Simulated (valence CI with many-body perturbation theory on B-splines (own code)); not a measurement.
E1 line list for Sg LXXV

Method: valence CI with perturbative core correlation (CI+MBPT): four valence electrons over a frozen Dirac-Fock core [Ar] 3d10, a basis of 11 s, 11 p, 10 d, 8 f, 5 g, 2 h functions for each j, with the one-electron correlation potential Σ1 (screened to all orders), the two-electron term Σ2, the three-electron term Σ3, Breit, model QED; selected single and double excitations, second order for the rest, scaled by the run's own slope (own B-spline code, finite nucleus).

The last digits are not significant, and no measured levels were compared; by estimate large intervals hold to a few tenths of a per cent, small ones and those within an open d or f shell to about a per cent. Among the levels kept, up to 590 cm⁻¹ of a level comes from second order outside the variational space, and about a tenth of that is noise between levels of different J, which matters for small intervals.

Lines 151 to 200 of 580 in falling wavelength, among levels below 19566 × 10³ cm⁻¹, chosen from the strongest by gf and those to the six lowest levels. Wavelengths and rates use the calculated energies. Electric multipoles are in the length gauge, E1 and E2 with the static RPA response of the core. Weak lines are less certain than strong ones. Lines between different terms over intervals too small for the method are left out, as are lines whose strength nearly cancels. Where a level lies close to another of its J and parity, the split of strength between their lines is uncertain. The highest levels of a list are the least certain.

Levels are named by their leading jj configuration (3d3/2^4 stands for four electrons in 3d with j = 3/2), which in mixed levels can hold well under half, so a name can repeat and another be missing. Letters in brackets count levels of one name in rising energy.

| λ vac (nm) | Upper | Lower | A (s⁻¹) | S (a.u.) with core polarisation | S without |
| --- | --- | --- | --- | --- | --- |
| 3.199 | (4s 4p1/2 4p3/2 4d5/2) J=1 [a] | (4s 4p1/2 4p3/2^2) J=1 [b] | 2.72e+11 | 1.32e-02 | 1.37e-02 |
| 3.186 | (4s 4p1/2 4d3/2 4d5/2) J=4 [b] | (4s 4p1/2 4p3/2 4d3/2) J=3 [c] | 8.55e+10 | 1.23e-02 | 1.28e-02 |
| 3.171 | (4s 4p1/2 4d5/2^2) J=4 [a] | (4s 4p1/2 4p3/2 4d5/2) J=3 [c] | 4.49e+11 | 6.36e-02 | 6.61e-02 |
| 3.164 | (4s 4p1/2 4d3/2 4d5/2) J=3 [d] | (4s 4p1/2 4p3/2 4d3/2) J=2 [d] | 1.43e+11 | 1.56e-02 | 1.62e-02 |
| 3.159 | (4s 4p1/2 4p3/2 4d5/2) J=2 [b] | (4s 4p1/2 4p3/2^2) J=2 [b] | 4.24e+11 | 3.30e-02 | 3.43e-02 |
| 3.156 | (4s 4p1/2 4d5/2^2) J=3 [a] | (4s 4p1/2 4p3/2 4d5/2) J=2 [c] | 6.15e+11 | 6.68e-02 | 6.94e-02 |
| 3.153 | (4s 4p1/2 4d5/2^2) J=2 [a] | (4s 4p1/2 4p3/2 4d5/2) J=1 [b] | 3.11e+11 | 2.40e-02 | 2.50e-02 |
| 3.150 | (4s 4p1/2 4d3/2 4d5/2) J=3 [b] | (4s 4p1/2 4p3/2 4d3/2) J=3 [c] | 3.06e+11 | 3.30e-02 | 3.43e-02 |
| 3.143 | (4s 4p1/2 4d3/2 4d5/2) J=4 [a] | (4s 4p1/2 4p3/2 4d3/2) J=4 | 1.32e+11 | 1.83e-02 | 1.90e-02 |
| 3.142 | (4s 4p1/2 4d3/2 4d5/2) J=4 [b] | (4s 4p1/2 4p3/2 4d3/2) J=3 [b] | 2.17e+11 | 3.00e-02 | 3.11e-02 |
| 3.133 | (4s 4p1/2 4p3/2 4d5/2) J=2 [b] | (4s 4p1/2 4p3/2^2) J=1 [a] | 1.69e+11 | 1.28e-02 | 1.33e-02 |
| 3.118 | (4s 4p1/2 4d5/2^2) J=3 [b] | (4s 4p1/2 4p3/2 4d5/2) J=2 [d] | 2.34e+12 | 2.45e-01 | 2.55e-01 |
| 3.115 | (4s 4p1/2 4d5/2^2) J=1 [a] | (4s 4p1/2 4p3/2 4d5/2) J=2 [d] | 4.61e+11 | 2.06e-02 | 2.14e-02 |
| 3.112 | (4s 4p1/2 4d5/2^2) J=4 [b] | (4s 4p1/2 4p3/2 4d5/2) J=3 [d] | 2.35e+12 | 3.15e-01 | 3.27e-01 |
| 3.107 | (4s 4p1/2 4d5/2^2) J=2 [b] | (4s 4p1/2 4p3/2 4d5/2) J=3 [d] | 4.14e+11 | 3.06e-02 | 3.18e-02 |
| 3.106 | (4s 4p1/2 4d5/2^2) J=5 | (4s 4p1/2 4p3/2 4d5/2) J=4 [c] | 1.33e+12 | 2.17e-01 | 2.25e-01 |
| 3.096 | (4s 4p1/2 4d5/2^2) J=3 [b] | (4s 4p1/2 4p3/2 4d5/2) J=3 [d] | 3.03e+11 | 3.11e-02 | 3.24e-02 |
| 3.095 | (4s 4p1/2 4d3/2 4d5/2) J=2 [e] | (4s 4p1/2 4p3/2 4d3/2) J=2 [d] | 3.25e+11 | 2.37e-02 | 2.47e-02 |
| 3.093 | (4s 4p1/2 4d5/2^2) J=2 [b] | (4s 4p1/2 4p3/2 4d5/2) J=2 [c] | 7.05e+11 | 5.15e-02 | 5.35e-02 |
| 3.085 | (4s 4p1/2 4p3/2 4d5/2) J=1 [b] | (4s 4p1/2 4p3/2^2) J=1 [b] | 3.27e+11 | 1.42e-02 | 1.48e-02 |
| 3.082 | (4s 4p1/2 4d5/2^2) J=3 [b] | (4s 4p1/2 4p3/2 4d5/2) J=2 [c] | 1.25e+11 | 1.27e-02 | 1.32e-02 |
| 3.082 | (4s 4p1/2 4d5/2^2) J=4 [a] | (4s 4p1/2 4p3/2 4d5/2) J=3 [b] | 6.55e+11 | 8.52e-02 | 8.86e-02 |
| 3.082 | (4s^2 4d3/2 4d5/2) J=3 | (4s^2 4p3/2 4d3/2) J=3 | 4.42e+11 | 4.47e-02 | 4.65e-02 |
| 3.080 | (4s^2 4d5/2^2) J=2 | (4s^2 4p3/2 4d5/2) J=1 | 1.14e+12 | 8.22e-02 | 8.54e-02 |
| 3.077 | (4s 4p1/2 4d3/2 4d5/2) J=2 [e] | (4s 4p1/2 4p3/2 4d3/2) J=1 [d] | 2.03e+11 | 1.46e-02 | 1.52e-02 |
| 3.077 | (4s 4p1/2 4d5/2^2) J=2 [b] | (4s 4p1/2 4p3/2 4d5/2) J=1 [c] | 3.95e+11 | 2.84e-02 | 2.95e-02 |
| 3.076 | (4s 4p1/2 4d3/2 4d5/2) J=1 [b] | (4s 4p1/2 4p3/2 4d3/2) J=1 [c] | 3.38e+11 | 1.46e-02 | 1.51e-02 |
| 3.069 | (4s 4p1/2 4d3/2 4d5/2) J=3 [b] | (4s 4p1/2 4p3/2 4d3/2) J=2 [b] | 3.24e+11 | 3.23e-02 | 3.36e-02 |
| 3.069 | (4s^2 4d3/2 4f7/2) J=3 | (4s 4p1/2 4p3/2 4d5/2) J=2 [d] | 2.53e+11 | 2.53e-02 | 2.63e-02 |
| 3.067 | (4s 4p1/2 4d5/2^2) J=1 [a] | (4s 4p1/2 4p3/2 4d5/2) J=0 | 6.26e+11 | 2.67e-02 | 2.78e-02 |
| 3.065 | (4s 4p3/2^3) J=2 | (4s 4p1/2 4p3/2 4d3/2) J=2 [c] | 1.64e+11 | 1.17e-02 | 1.21e-02 |
| 3.063 | (4p1/2^2 4p3/2 4d5/2) J=2 | (4p1/2^2 4p3/2^2) J=2 | 8.89e+11 | 6.30e-02 | 6.55e-02 |
| 3.063 | (4s 4p1/2 4d5/2^2) J=1 [a] | (4s 4p1/2 4p3/2 4d5/2) J=1 [c] | 1.05e+12 | 4.46e-02 | 4.64e-02 |
| 3.062 | (4s^2 4p3/2 4d5/2) J=3 | (4s^2 4p1/2 4f5/2) J=2 | 1.70e+11 | 1.69e-02 | 1.75e-02 |
| 3.061 | (4s^2 4d5/2^2) J=4 | (4s^2 4p3/2 4d5/2) J=3 | 3.08e+12 | 3.93e-01 | 4.09e-01 |
| 3.060 | (4s 4p1/2 4d3/2 4d5/2) J=1 [c] | (4s 4p1/2 4p3/2 4d3/2) J=0 [b] | 4.84e+11 | 2.05e-02 | 2.13e-02 |
| 3.058 | (4s 4p1/2 4d3/2 4d5/2) J=5 | (4s 4p1/2 4p3/2 4d3/2) J=4 | 2.24e+11 | 3.47e-02 | 3.61e-02 |
| 3.057 | (4s 4p1/2 4p3/2 4d5/2) J=1 [a] | (4s 4p1/2 4p3/2^2) J=0 | 5.49e+11 | 2.32e-02 | 2.41e-02 |
| 3.055 | (4s 4p1/2 4d3/2 4d5/2) J=0 | (4s 4p1/2 4p3/2 4d3/2) J=1 [c] | 8.36e+11 | 1.18e-02 | 1.22e-02 |
| 3.054 | (4s 4p1/2^2 4d5/2) J=2 | (4s 4p1/2^2 4p3/2) J=1 | 1.30e+12 | 9.11e-02 | 9.47e-02 |
| 3.052 | (4s 4p1/2 4d3/2 4d5/2) J=3 [a] | (4s 4p1/2 4p3/2 4d3/2) J=3 [a] | 4.17e+11 | 4.09e-02 | 4.25e-02 |
| 3.048 | (4s 4p1/2 4d3/2 4d5/2) J=1 [b] | (4s 4p1/2 4p3/2 4d3/2) J=1 [b] | 6.52e+11 | 2.73e-02 | 2.84e-02 |
| 3.047 | (4s 4p1/2 4d5/2^2) J=3 [a] | (4s 4p1/2 4p3/2 4d5/2) J=4 [c] | 2.35e+11 | 2.30e-02 | 2.39e-02 |
| 3.042 | (4s 4p1/2 4d5/2^2) J=2 [a] | (4s 4p1/2 4p3/2 4d5/2) J=1 [a] | 5.45e+11 | 3.79e-02 | 3.94e-02 |
| 3.038 | (4s 4p1/2 4d3/2 4d5/2) J=3 [c] | (4s 4p1/2 4p3/2 4d3/2) J=3 [b] | 2.80e+11 | 2.71e-02 | 2.82e-02 |
| 3.035 | (4s 4p1/2 4p3/2 4f5/2) J=1 [c] | (4s 4p1/2 4p3/2 4d3/2) J=1 [d] | 6.54e+11 | 2.71e-02 | 2.81e-02 |
| 3.034 | (4s^2 4d5/2^2) J=2 | (4s^2 4p3/2 4d5/2) J=3 | 4.33e+11 | 2.98e-02 | 3.10e-02 |
| 3.032 | (4s 4p1/2 4d3/2 4d5/2) J=4 [a] | (4s 4p1/2 4p3/2 4d3/2) J=3 [a] | 3.08e+11 | 3.82e-02 | 3.97e-02 |
| 3.030 | (4s 4p1/2 4d3/2 4d5/2) J=2 [b] | (4s 4p1/2 4p3/2 4d3/2) J=2 [b] | 6.82e+11 | 4.68e-02 | 4.87e-02 |
| 3.029 | (4s 4p1/2 4d5/2^2) J=4 [a] | (4s 4p1/2 4p3/2 4d5/2) J=3 [a] | 1.77e+12 | 2.18e-01 | 2.27e-01 |

Cost: the calculation behind this needed 2.6 min (wall time) on one thread of Arm Neoverse V1. The host was shared with other jobs, which can slow a run.
